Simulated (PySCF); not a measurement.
Several structures and their simulated spectra, in scrambled order.

A. `C([Si@H](C(C)C)O)#C[SiH3]`
B. `InChI=1S/C5H10F2OSi/c1-3-2-9-5(7)4(6)8-3/h3-5H,2,9H2,1H3/t3-,4+,5+/m1/s1`
C. SMILES CCCO[SiH2]C#C[SiH3]
D. `C=C[Si]1(O[SiH3])CCC1`

Spectrum 1. 1H NMR (500 MHz, computed): δ 4.83 (s, 2H), 4.19 (s, 3H), 3.52 (t, 2H), 1.65 (m, 2H), 0.90 (t, 3H). 13C{1H} NMR (computed): δ 119.9 (C), 112.3 (C), 69.1 (CH2), 28.5 (CH2), 10.8 (CH3).

Spectrum 2. 1H NMR (500 MHz, computed): δ 5.83 (m, 1H), 4.32 (m, 1H), 4.26 (m, 1H), 4.23 (m, 1H), 4.06 (m, 1H), 1.33 (d, 3H), 1.03 (m, 1H), 0.54 (m, 1H). 13C{1H} NMR (computed): δ 108.8 (CH), 79.6 (CH), 64.5 (CH), 27.5 (CH3), 12.8 (CH2).

Spectrum 3. 1H NMR (500 MHz, computed): δ 6.36 (m, 1H), 6.36 (m, 1H), 6.15 (m, 1H), 5.07 (s, 3H), 2.01 (m, 1H), 1.32 (m, 2H), 1.25 (m, 1H), 1.24 (m, 2H). 13C{1H} NMR (computed): δ 143.1 (CH), 142.7 (CH2), 19.5 (CH2), 14.7 (CH2).

Spectrum 4. 1H NMR (500 MHz, computed): δ 4.75 (d, 1H), 4.17 (s, 3H), 1.08 (br s, 1H), 1.05 (d, 3H), 0.95 (m, 3H), 0.82 (m, 1H). 13C{1H} NMR (computed): δ 122.4 (C), 110.6 (C), 17.4 (CH), 16.3 (CH3), 15.7 (CH3).

Fast rotation and ring inversion assumed for equivalent nuclei, in vacuum, relativity neglected, one computed conformer. Structure optimised with PBE0-D3(BJ)/def2-SVP; NMR shieldings at PBE0/pcSseg-1/GIAO; PySCF 2.14.0 with density-fitted response routines.

Referencing at the same level of theory: 1H (31.27 ppm) and 13C (184.41 ppm) vs TMS. Splittings of carbon signals by F and P are missing where no couplings were computed. Where no couplings were computed, multiplicities follow the n + 1 count of equivalent neighbours, and m marks all less simple cases (inequivalent or close neighbours, rings, F or P nearby). Shifts are as computed. Against solution values, carbons near 30 ppm lie about +2 ppm off and those near 130 ppm about +5 ppm. Of 1309 compounds with measured shifts, 239 miss one by over three times the rms of a fit or turn the order of signals round; such compounds aren't used in these exercises. OH and NH positions are gas-phase values without hydrogen bonding to other molecules.

Task: Match each spectrum to its structure.

Result: 1–C, 2–B, 3–D, 4–A.

- Spectrum 1 (C): 5 13C signals; δC 69.1 is an sp3 CH2 bonded to O; δC 28.5 is an sp3 CH2.
- Spectrum 2 (B): 5 13C signals; δC 108.8 is an sp3 CH bonded to F and O; δC 79.6 is an sp3 CH bonded to F and Si.
- Spectrum 3 (D): 4 13C signals; δC 143.1 is an alkene CH; δC 142.7 is a terminal =CH2 carbon.
- Spectrum 4 (A): 5 13C signals; δC 16.3 is a methyl carbon; δC 15.7 is a methyl carbon.

Run times: 4 timed runs behind this (PBE0/pcSseg-1 NMR shielding; inputs of 19 to 20 atoms) took 45 to 88 s of wall time each, on one thread of various Arm Neoverse and Intel Xeon processors. The hosts were shared with other jobs, which can slow a run.
